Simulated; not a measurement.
The numbers below are computed, except where a source is named.
Es74+, 25 electrons, occupied as [Ar] 3d7 (the NIST ground configuration).

Level of theory: non-relativistic Kohn-Sham, PBE, spin-polarised, spherical densities, point nucleus; open shells are filled with parallel spins first (spin-orbit coupling, left out, can overturn this in heavy ions); relativity is left out, which matters for an element this heavy (a radial shooting solver on a logarithmic mesh with Libxc functionals).

Energy parts (eV):
| part | energy |
|---|---|
| total | -675914.64 |
| kinetic | 675876.83 |
| electron-nucleus | -1427458.02 |
| Hartree | 83258.28 |
| exchange-correlation | -7591.74 |

Orbitals (lengths in bohr, moments of r in powers of bohr; r(max) is where P^2 peaks):
[
 {"orbital": "1s up", "occ.": "1", "eigenvalue (eV)": "-122474.4", "<1/r>": "98.45", "<r^4>": "2.436e-07", "r(max)": "0.01014", "<r^2>": "0.0003112"},
 {"orbital": "1s down", "occ.": "1", "eigenvalue (eV)": "-122474.1", "<1/r>": "98.45", "<r^4>": "2.436e-07", "r(max)": "0.01014", "<r^2>": "0.0003112"},
 {"orbital": "2s up", "occ.": "1", "eigenvalue (eV)": "-25944.23", "<1/r>": "23.53", "<r^4>": "0.00003678", "r(max)": "0.05463", "<r^2>": "0.004706"},
 {"orbital": "2s down", "occ.": "1", "eigenvalue (eV)": "-25921.56", "<1/r>": "23.54", "<r^4>": "0.00003673", "r(max)": "0.05461", "<r^2>": "0.004702"},
 {"orbital": "2p up", "occ.": "3", "eigenvalue (eV)": "-25362.21", "<1/r>": "23.55", "<r^4>": "0.00002265", "r(max)": "0.04223", "<r^2>": "0.003446"},
 {"orbital": "2p down", "occ.": "3", "eigenvalue (eV)": "-25345.85", "<1/r>": "23.57", "<r^4>": "0.00002260", "r(max)": "0.04221", "<r^2>": "0.003442"},
 {"orbital": "3s up", "occ.": "1", "eigenvalue (eV)": "-10180.81", "<1/r>": "9.717", "<r^4>": "0.0009898", "r(max)": "0.1439", "<r^2>": "0.02612"},
 {"orbital": "3s down", "occ.": "1", "eigenvalue (eV)": "-10162.78", "<1/r>": "9.703", "<r^4>": "0.0009933", "r(max)": "0.1440", "<r^2>": "0.02617"},
 {"orbital": "3p up", "occ.": "3", "eigenvalue (eV)": "-9920.999", "<1/r>": "9.677", "<r^4>": "0.0008355", "r(max)": "0.1343", "<r^2>": "0.02354"},
 {"orbital": "3p down", "occ.": "3", "eigenvalue (eV)": "-9900.972", "<1/r>": "9.662", "<r^4>": "0.0008391", "r(max)": "0.1344", "<r^2>": "0.02359"},
 {"orbital": "3d up", "occ.": "5", "eigenvalue (eV)": "-9467.861", "<1/r>": "9.592", "<r^4>": "0.0005010", "r(max)": "0.1037", "<r^2>": "0.01740"},
 {"orbital": "3d down", "occ.": "2", "eigenvalue (eV)": "-9440.745", "<1/r>": "9.582", "<r^4>": "0.0005042", "r(max)": "0.1038", "<r^2>": "0.01745"}
]

The highest occupied level is 3d down at -9440.7 eV. Summed over all electrons, <r^2> = 0.3463 bohr^2, which gives a Langevin (diamagnetic) susceptibility term of -0.274 x 10^-6 cm^3/mol.

Time and hardware: the calculation behind this took 0.14 s of wall time on one thread (processor not recorded).
